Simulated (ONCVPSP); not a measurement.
Logarithmic derivatives: Cm, ONCV

* Element: curium
* Generator: ONCVPSP 4.0.1
* Type: optimised norm-conserving Vanderbilt (ONCV)
* Functional: PBE
* Relativity: non-relativistic
* Frozen core: [Xe] 4f14 5d10
* Valence charge: 18
* Reference configuration: 5f7 6s2 6p6 6d1 (charge +2)
* Partial waves: 6s: rc 2.35 bohr, ncon 4, nbas 7, qcut 5.7 1/bohr, 2 projectors, debl 0.6 Ha; 6p: rc 2.75 bohr, ncon 5, nbas 9, qcut 5.3 1/bohr, 2 projectors, debl 1.9 Ha; 6d: rc 3.90 bohr, ncon 4, nbas 7, qcut 4.9 1/bohr, 1 projector; 5f: rc 1.30 bohr, ncon 4, nbas 8, qcut 13.4 1/bohr, 2 projectors, debl 3 Ha
* Local potential: polynomial inside 1.20 bohr (lpopt 5, dvloc0 2 Ha)
* Core correction: Teter function, parameters optimised by the program

In the s channel the program set the typed energies aside and used -1.912, 0.050 Ha. In the p channel the program set the typed energies aside and used -1.348, 0.050 Ha.

The phase is arctan(r·R′/R) of the radial function R(r), unwrapped; energies in Ha, scanned from -3 to 5 Ha. A pole is an energy at which the radial function vanishes at the test radius. The pseudo phase is shifted by a multiple of π to meet the all-electron one at the reference energy, and phase errors are pseudo minus all-electron; the curves can meet again beyond the range given. Levels narrower than the energy grid can be missing from the lists of poles.

```csv
channel,radius (bohr),reference energy (Ha),"poles, all-electron","poles, pseudo",unbroken range about the reference energy with phases within 0.05 rad,phase error 1 Ha above the reference energy (rad)
s,2.39,-1.91,"-1.60, 3.44","-1.60, 3.35",below 4.8,-0.000
p,2.79,-1.35,"-1.17, 2.27","-1.17, 2.28",below 4.0,+0.002
d,3.97,-0.56,"-0.47, 0.99, 3.33","-0.47, 0.57, 1.25, 3.65",below -0.1,-0.087
f,1.32,-1.01,0.68,0.68,the whole range,+0.000
```

Note: ghosts flagged at negative energy: s at -257.1 eV, p at -11.7 eV; no localised positive-energy state flagged. A true bound ghost makes a file unfit for plane-wave use.

Phases in the d channel:

| E (Ha) | all-electron | pseudo |
| --- | --- | --- |
| -2.98 | 1.445 | 1.445 |
| -2.76 | 1.438 | 1.438 |
| -2.54 | 1.430 | 1.430 |
| -2.32 | 1.421 | 1.421 |
| -2.10 | 1.409 | 1.409 |
| -1.88 | 1.395 | 1.395 |
| -1.66 | 1.376 | 1.376 |
| -1.44 | 1.350 | 1.350 |
| -1.22 | 1.309 | 1.308 |
| -1.00 | 1.230 | 1.230 |
| -0.78 | 0.963 | 0.962 |
| -0.56 | -1.301 | -1.301 |
| -0.34 | -1.766 | -1.768 |
| -0.12 | -2.118 | -2.141 |
| 0.10 | -3.482 | -3.665 |
| 0.32 | -4.357 | -4.443 |
| 0.54 | -4.559 | -4.675 |
| 0.76 | -4.650 | -7.369 |
| 0.98 | -4.711 | -7.769 |
| 1.20 | -4.765 | -7.842 |
| 1.42 | -4.830 | -7.895 |
| 1.64 | -4.947 | -7.953 |
| 1.86 | -5.381 | -8.047 |
| 2.08 | -7.215 | -8.321 |
| 2.30 | -7.618 | -10.023 |
| 2.52 | -7.725 | -10.711 |
| 2.74 | -7.778 | -10.847 |
| 2.96 | -7.812 | -10.907 |
| 3.18 | -7.838 | -10.944 |
| 3.40 | -7.862 | -10.970 |
| 3.62 | -7.885 | -10.993 |
| 3.84 | -7.912 | -11.015 |
| 4.06 | -7.949 | -11.038 |
| 4.28 | -8.012 | -11.068 |
| 4.50 | -8.174 | -11.113 |
| 4.72 | -9.273 | -11.205 |
| 4.94 | -10.637 | -11.562 |

Run time: the ONCVPSP run behind this needed 9.7 s of wall time on one thread (processor not recorded).
